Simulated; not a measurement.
The scandium ion Sc+, configuration [Ar] 3d1 4s1 (the NIST ground configuration). Method: Dirac Kohn-Sham, PBE, spin-unpolarised, spherical densities, finite nucleus; open shells are shared between the two j in proportion to 2j + 1; Fermi nuclear charge, rms radius 3.5459 fm; computed with a radial shooting solver on a logarithmic mesh with Libxc functionals.

Spin-orbit splittings of the eigenvalues, e(l+1/2) - e(l-1/2), with zeta = 2 splitting/(2l+1) and mean radii in bohr:

shell  occ.  splitting (eV)  zeta (eV)  <r> j=l-1/2  <r> j=l+1/2
2p        6           4.642      3.095       0.3059       0.3085
3p        6          0.5099     0.3399        1.162        1.170
3d        1         0.03297    0.01319        1.698        1.702

The calculation behind this took 0.08 s on one thread (processor not recorded).
